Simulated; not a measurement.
Computed with B3LYP-D3(BJ)/def2-SVP. No frequencies were computed at this level.

Input:
```yaml
crystal:
  periodic: [false, false, false]
  atoms:
    - { symbol: B, position_ang: [0.903947, -0.001355, 0.003668] }
    - { symbol: B, position_ang: [-0.903992, 0.001399, -0.003065] }
    - { symbol: H, position_ang: [-0.00337, -0.00024, 0.950887] }
    - { symbol: H, position_ang: [0.00346, 0.000226, -0.950074] }
    - { symbol: H, position_ang: [1.511686, 1.003364, 0.005299] }
    - { symbol: H, position_ang: [1.508585, -1.007937, 0.004906] }
    - { symbol: H, position_ang: [-1.508588, 1.007981, -0.005482] }
    - { symbol: H, position_ang: [-1.511628, -1.003338, -0.006039] }
basis:
  gaussian: { orbitals: def2-svp }
hamiltonian:
  xc: b3lyp
  dispersion: d3bj
relax:
  max_steps: 150
```

Output:

```
Functional definition: B3LYP
654 factors; integrals over basis functions are off by at most 3.9e-4 eV
mean field evaluation 1: about -1447.0624 eV, gradient 2.1e1 eV
mean field evaluation 2: about -1447.9047 eV, gradient 1.6e1 eV
mean field evaluation 4: about -1448.7972 eV, gradient 1.7e-1 eV
mean field evaluation 8: about -1448.7961 eV, gradient 8.6e-4 eV
mean field -1448.79609212 eV, -53.2422743560 hartree, gradient 6.2e-6 eV, S^2 0.000000; 0 other end points of the search recorded, 0 dependent functions left out
reference -1448.79630680 eV, -53.2422822456 hartree; 8, 8 occupied and 50, 50 virtual orbitals, 654 factors
relax step   1: F+E_penalty+E_count = -1448.95647366 eV  Δ(F+E_penalty+E_count) = +0.000e0 eV  max|allowed force component| = 7.283e-1 eV/Å  Δτ_max = 0.0000 Å  (20 SCF iters, accepted)
these checks for a lower state are left out or cut short: starts, cluster_reference, orbital_swaps, neighbouring_geometries, increment
654 factors; integrals over basis functions are off by at most 3.8e-4 eV
mean field evaluation 16: about -1448.8795 eV, gradient 9.5e-6 eV
mean field -1448.87953396 eV, -53.2453407874 hartree, gradient 2.6e-5 eV, S^2 0.000000; 0 other end points of the search recorded, 0 dependent functions left out
reference -1448.87975018 eV, -53.2453487331 hartree; 8, 8 occupied and 50, 50 virtual orbitals, 654 factors
relax step   2: F+E_penalty+E_count = -1449.04064742 eV  Δ(F+E_penalty+E_count) = -8.417e-2 eV  max|allowed force component| = 1.661e-1 eV/Å  Δτ_max = 0.0523 Å  (20 SCF iters, accepted)
these checks for a lower state are left out or cut short: starts, cluster_reference, orbital_swaps, neighbouring_geometries, increment
654 factors; integrals over basis functions are off by at most 3.8e-4 eV
mean field -1448.88292659 eV, -53.2454654641 hartree, gradient 2.5e-5 eV, S^2 0.000000; 0 other end points of the search recorded, 0 dependent functions left out
reference -1448.88314326 eV, -53.2454734266 hartree; 8, 8 occupied and 50, 50 virtual orbitals, 654 factors
relax step   3: F+E_penalty+E_count = -1449.04399061 eV  Δ(F+E_penalty+E_count) = -3.343e-3 eV  max|allowed force component| = 2.227e-2 eV/Å  Δτ_max = 0.0085 Å  (21 SCF iters, accepted)
these checks for a lower state are left out or cut short: starts, cluster_reference, orbital_swaps, neighbouring_geometries, increment
654 factors; integrals over basis functions are off by at most 3.8e-4 eV
mean field -1448.88299766 eV, -53.2454680758 hartree, gradient 1.8e-5 eV, S^2 0.000000; 0 other end points of the search recorded, 0 dependent functions left out
reference -1448.88321436 eV, -53.2454760393 hartree; 8, 8 occupied and 50, 50 virtual orbitals, 654 factors
relax step   4: F+E_penalty+E_count = -1449.04402889 eV  Δ(F+E_penalty+E_count) = -3.828e-5 eV  max|allowed force component| = 1.290e-2 eV/Å  Δτ_max = 0.0009 Å  (16 SCF iters, accepted)
these checks for a lower state are left out or cut short: starts, cluster_reference, orbital_swaps, neighbouring_geometries, increment
654 factors; integrals over basis functions are off by at most 3.8e-4 eV
mean field -1448.88301118 eV, -53.2454685726 hartree, gradient 1.7e-5 eV, S^2 0.000000; 0 other end points of the search recorded, 0 dependent functions left out
reference -1448.88322789 eV, -53.2454765368 hartree; 8, 8 occupied and 50, 50 virtual orbitals, 654 factors
relax step   5: F+E_penalty+E_count = -1449.04403364 eV  Δ(F+E_penalty+E_count) = -4.753e-6 eV  max|allowed force component| = 3.421e-4 eV/Å  Δτ_max = 0.0004 Å  (15 SCF iters, accepted)
654 factors; integrals over basis functions are off by at most 3.8e-4 eV
mean field evaluation 32: about -1448.8830 eV, gradient 1.7e-5 eV
mean field -1448.88301118 eV, -53.2454685726 hartree, gradient 1.7e-5 eV, S^2 0.000000; 1 other end points of the search recorded, 0 dependent functions left out
reference -1448.88322789 eV, -53.2454765368 hartree; 8, 8 occupied and 50, 50 virtual orbitals, 654 factors
Total energy: -1449.04425036 eV, -53.2513940032 hartree
Atom 0 at     0.888135    -0.001342     0.003224 Å, force    -0.000203    -0.000009    -0.000059 eV/Å
Atom 1 at    -0.888109     0.001369    -0.003194 Å, force     0.000187    -0.000010    -0.000055 eV/Å
Atom 2 at    -0.003557    -0.000226     0.987823 Å, force     0.000004     0.000007    -0.000291 eV/Å
Atom 3 at     0.003582     0.000239    -0.987795 Å, force    -0.000005     0.000006     0.000342 eV/Å
Atom 4 at     1.473232     1.047823     0.005580 Å, force     0.000160     0.000114     0.000018 eV/Å
Atom 5 at     1.470036    -1.052284     0.005075 Å, force     0.000160    -0.000112     0.000017 eV/Å
Atom 6 at    -1.470005     1.052314    -0.005054 Å, force    -0.000152     0.000115     0.000014 eV/Å
Atom 7 at    -1.473214    -1.047793    -0.005559 Å, force    -0.000152    -0.000112     0.000014 eV/Å
Dipole moment:     0.000000    -0.000001     0.000001 e Å
```

Cost: roughly 9 core-seconds.
